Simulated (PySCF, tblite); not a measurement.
Isomers of C5H3F3NO (doublet state). All values are computed: GFN2-xTB (tblite) harmonic vibrations without scaling, gas phase. This tight-binding method is rough: wavenumbers can miss measured ones by several per cent, in bad cases by 10 to 20. One conformer each. Open shells enter through the occupations alone, without spin polarisation, and single modes of such species can be off by tens of per cent.

Electronic energies: B3LYP/pcH-1 single points on the GFN2-xTB geometries (PySCF, gas phase).

| SMILES | electronic energy, lowest = 0 (kJ/mol) |
| --- | --- |
| [NH]C(=O)/C=C/C(F)=C(F)F | 34.5 |
| NC(=O)/[C]=C\C(F)=C(F)F | 29.8 |
| NC(=O)/C=[C]\C(F)=C(F)F | 0.0 |

Q: How do GFN2-xTB zero-point energies change the relative energies?

A: 
| SMILES | ZPE (kJ/mol) | of it from modes above 1550 cm⁻¹ | electronic (kJ/mol) | with ZPE, lowest = 0 (kJ/mol) | lowest mode (cm⁻¹) | rings |
| --- | --- | --- | --- | --- | --- | --- |
| NC(=O)/C=[C]\C(F)=C(F)F | 188.3 | 82.1 | 0.0 | 0.0 | 27 | 0 |
| NC(=O)/[C]=C\C(F)=C(F)F | 188.9 | 90.7 | 29.8 | 30.4 | 40 | 0 |
| [NH]C(=O)/C=C/C(F)=C(F)F | 190.4 | 77.2 | 34.5 | 36.5 | 46 | 0 |

The zero-point energies span 2.1 kJ/mol, from `NC(=O)/C=[C]\C(F)=C(F)F` to `[NH]C(=O)/C=C/C(F)=C(F)F`. The order is unchanged.

Q: And how do the electronic energies of GFN2-xTB itself compare?

A: `NC(=O)/C=[C]\C(F)=C(F)F` 0.0; `NC(=O)/[C]=C\C(F)=C(F)F` 40.9; `[NH]C(=O)/C=C/C(F)=C(F)F` 41.1 kJ/mol, lowest = 0. Against the energies above, taken from the same isomer `NC(=O)/C=[C]\C(F)=C(F)F`, the largest difference is 11.1 kJ/mol.

Q: What do entropy and thermal enthalpy add at 298.15 K and 1 bar (rigid rotor, harmonic oscillator, one conformer each)?

A: 
```
                  SMILES  point group  symmetry number  S (J/(mol K))  H − H(0) (kJ/mol)  ZPE + H − H(0) − TS (kJ/mol)
 NC(=O)/C=[C]\C(F)=C(F)F           C1                1          447.7              30.90                          85.7
 NC(=O)/[C]=C\C(F)=C(F)F           C1                1          441.0              30.32                          87.7
[NH]C(=O)/C=C/C(F)=C(F)F           Cs                1          425.9              28.92                          92.3
```

S holds R ln(2S + 1) for the spin.

Wall-clock times with 13 atoms in the input: PySCF (3 runs), 92 to 97 s each. They ran on one thread of Arm Neoverse V1 or Intel Xeon Platinum 8259CL. The hosts were shared with other jobs, which can slow a run.
